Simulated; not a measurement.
Au4+, configuration [Xe] 4f14 5d7 (the NIST ground configuration). Calculated with a radial shooting solver on a logarithmic mesh with Libxc functionals: Dirac Kohn-Sham, PW91, spin-unpolarised, spherical densities, finite nucleus; open shells fill j = l - 1/2 first; Fermi nuclear charge, rms radius 5.4371 fm.

Radial electron density D(r) = 4 pi r^2 rho(r):

```
   r/bohr * D(r) (the largest magnitude, 146, reaches the edge; | marks zero)
 0.001551 |       *
 0.001806 |        *
 0.002086 |          *
 0.002428 |             *
 0.002827 |               *
 0.003265 |                  *
   0.0038 |                      *
 0.004424 |                          *
  0.00511 |                             *
 0.005948 |                                 *
 0.006925 |                                    *
 0.007997 |                                       *
  0.00931 |                                         *
  0.01084 |                                          *
  0.01252 |                                          *
  0.01457 |                                         *
  0.01696 |                                       *
  0.01959 |                                      *
  0.02281 |                                     *
  0.02655 |                                      *
  0.03067 |                                         *
   0.0357 |                                              *
  0.04156 |                                                   *
    0.048 |                                                      *
  0.05588 |                                                      *
  0.06505 |                                                   *
  0.07512 |                                              *
  0.08746 |                                           *
   0.1018 |                                           *
   0.1176 |                                               *
   0.1369 |                                                  *
   0.1594 |                                                 *
    0.184 |                                           *
   0.2142 |                                  *
   0.2494 |                            *
    0.288 |                            *
   0.3353 |                               *
   0.3904 |                                *
   0.4508 |                             *
   0.5249 |                     *
    0.611 |              *
   0.7057 |          *
   0.8215 |        *
   0.9564 |       *
    1.104 |     *
    1.286 |    *
    1.497 |  *
    1.729 | *
    2.012 |*
    2.343 *
    2.706 *
     3.15 *
    3.667 *
    4.235 *
     4.93 *
```

D(r) has 4 maxima, at r = 0.0114, 0.0520, 0.144, 0.375 bohr, and minima at 0.0224, 0.0925, 0.266 bohr, inside which lie 2.04, 11.03, 30.03 electrons.

Run time: the run behind this took 0.23 s of wall time on one thread (processor not recorded).
